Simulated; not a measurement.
## Reading a saddle point

A first-order saddle point of CH$_{8}$FNSi, singlet, PBE0-D4/def2-TZVP, with one imaginary mode of 514i cm⁻¹:

```xyz
12
angstrom
Si -0.6786 0.1620 0.0125
N -0.0191 -1.5464 0.3729
H -1.5651 -0.2215 -1.1490
H -1.6511 0.5767 1.0434
C 0.5320 1.3473 -0.7522
H 0.5473 -1.0376 1.2283
F 0.6691 0.1541 1.7174
H -0.7250 -2.2147 0.6567
H 0.5481 -1.9525 -0.3612
H 1.0442 1.9320 0.0093
H 1.2854 0.7957 -1.3238
H 0.0129 2.0048 -1.4541
```

Basis: def2-TZVPP and def2-QZVPP; cores frozen in the correlated methods. Extrapolation: Hartree–Fock as exp(−7.88 √X), correlation as X^−2.97.

Question: Which contacts change along the imaginary mode, and what lies on either side? (A judgement: the text doesn't fix the answer.)

Answer: By the calculation: The step is CH₇NSi ([CH3][SiH2][NH2]) + HF → CH₅FSi ([CH3][SiH2][F]) + NH₃, with the molecules in contact on both sides. Shortening one way: Si1–F7, N2–H6; lengthening the same way: Si1–N2, H6–F7.
```csv
pair,one side (Å),saddle (Å),other side (Å)
Si1–F7,3.48,2.17,1.61
N2–H6,1.67,1.15,1.01
Si1–N2,1.76,1.87,3.38
H6–F7,0.96,1.29,2.39
```

Question: Which side is lower, and how far does the saddle lie above each? (Judge from chemistry; the value comes from the calculation.)

Answer: The calculation gives: The side with Si1–F7, N2–H6 short is lower by 58.5 kJ/mol; the saddle lies 137.0 kJ/mol above it and 78.4 kJ/mol above the other (CCSD(T) at an estimated basis limit (MP2 extrapolated from triple and quadruple zeta, plus CCSD(T) − MP2 in triple zeta); electronic energies).

No T1 diagnostic of these runs exceeds 0.012.

Steps of this kind, hydrogen fluoride cutting a network bond, underlie vapour etching and the fluorination step of atomic layer etching.

Labels in which every atom is bracketed show which atoms are joined, not bond orders.

For scale, one of the runs: CCSD(T)/def2-TZVPP, 247 basis functions, launched by `dft run in.yaml --threads 4 --pin off --events-out ev --progress --plain --max-ram 9574MiB`. The run took 2.1 min on 4 CPU threads of an Arm Neoverse V1 (shared host), with 5.2 GiB of host memory at its peak.
